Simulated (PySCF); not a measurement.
SMILES c1c[nH]c2cc(S)sc21, C6H5NS2

Geometry:
```json
{"atom": "S1", "x (Å)": "3.620", "y (Å)": "-0.733", "z (Å)": "-0.654"}
{"atom": "C2", "x (Å)": "1.897", "y (Å)": "-0.442", "z (Å)": "-0.474"}
{"atom": "C3", "x (Å)": "1.257", "y (Å)": "0.112", "z (Å)": "0.595"}
{"atom": "C4", "x (Å)": "-0.132", "y (Å)": "0.175", "z (Å)": "0.356"}
{"atom": "N5", "x (Å)": "-1.253", "y (Å)": "0.599", "z (Å)": "0.998"}
{"atom": "C6", "x (Å)": "-2.330", "y (Å)": "0.370", "z (Å)": "0.187"}
{"atom": "C7", "x (Å)": "-1.921", "y (Å)": "-0.205", "z (Å)": "-0.989"}
{"atom": "C8", "x (Å)": "-0.524", "y (Å)": "-0.330", "z (Å)": "-0.885"}
{"atom": "S9", "x (Å)": "0.837", "y (Å)": "-0.899", "z (Å)": "-1.790"}
{"atom": "H10", "x (Å)": "3.946", "y (Å)": "-0.242", "z (Å)": "0.541"}
{"atom": "H11", "x (Å)": "1.755", "y (Å)": "0.448", "z (Å)": "1.487"}
{"atom": "H12", "x (Å)": "-1.291", "y (Å)": "1.011", "z (Å)": "1.915"}
{"atom": "H13", "x (Å)": "-3.320", "y (Å)": "0.631", "z (Å)": "0.504"}
{"atom": "H14", "x (Å)": "-2.541", "y (Å)": "-0.496", "z (Å)": "-1.812"}
```

Level of theory: PySCF 2.14.0, GIAO PBE0/pcSseg-1 magnetisability, rotational g tensor and spin-rotation constants, non-relativistic, gas phase. Geometry: GFN2-xTB.

Q: What are the magnetisability and the molar susceptibility?

A: Isotropic -1667 × 10⁻³⁰ J/T², or -100.4 × 10⁻⁶ cm³/mol; principal values -2363, -1441, -1198 × 10⁻³⁰ J/T², anisotropy 1064 × 10⁻³⁰ J/T² (root of half the summed squared differences of the principal values). The susceptibility is in cgs units.

Q: Split it along the inertial axes a, b, c into diamagnetic and paramagnetic parts about the centre of mass, with the quadrupole moment.

A: 
```
axis  χ (10⁻⁶ cm³/mol)  diamagnetic (10⁻⁶ cm³/mol)  paramagnetic (10⁻⁶ cm³/mol)  summed x² of all electrons (Å²)  quadrupole Θ (D Å)
   a             -86.2                      -458.0                        371.8                            352.2               +5.38
   b             -72.7                     -1558.9                       1486.2                             92.7              +10.39
   c            -142.3                     -1887.8                       1745.5                             15.2              -15.76
```
Anisotropies 2χaa − χbb − χcc = +42.6 and 2χbb − χaa − χcc = +83.1 × 10⁻⁶ cm³/mol. Θ is traceless in Buckingham's convention.

Q: And the rotational g tensor?

A: 
| axis | rotational constant (GHz) | g | nuclear part | electronic part |
| --- | --- | --- | --- | --- |
| a | 3.4752 | -0.0449 | 0.5621 | -0.6070 |
| b | 0.7916 | -0.0163 | 0.5364 | -0.5527 |
| c | 0.6448 | +0.0124 | 0.5412 | -0.5287 |

Asymmetric top; isotopes 12C, 1H, 14N, 32S; no vibrational averaging.

Time and hardware: the PySCF run behind this (14 atoms in its input) needed 64 s (wall time) on one thread of Arm Neoverse V1, with a peak memory of 0.85 GiB. The host was shared, so the time is rough.
